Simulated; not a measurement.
A geometry optimisation was started from the structure below. [MgH2F]−, start shape: pyramidal, angles summing to 284°.

```xyz
4

Mg     0.0267     0.0463     0.6962
H      1.4410     0.0463    -0.1875
H     -0.6804     1.2711    -0.1875
F     -0.7873    -1.3637    -0.3211
```
Charge -1, spin multiplicity 1.

Q: What does the optimisation end at, by PBE-D3(BJ)/def2-TZVPD, restricted?

A: After 7 energy evaluations the energy has fallen by 171.4 kJ/mol and the intended bonds are there, in a shape that is trigonal planar. The end point (C2v): minimum.

Final geometry:
```xyz
4

Mg     0.0194     0.0337     0.0024
H      1.8234    -0.0280     0.0547
H     -0.9360     1.5651     0.0547
F     -0.9069    -1.5707    -0.1116
```

Bonds are judged by distance (1.2 times the sum of covalent radii, 1.32 for bridging hydrogen, 1.5 where pieces are held stiffly; atoms across a flat four-ring of two O, N, S or halogen bridges, and doubly bridged s-block atoms, are not joined).

The first relaxation and Hessian took very roughly 14 core-seconds.
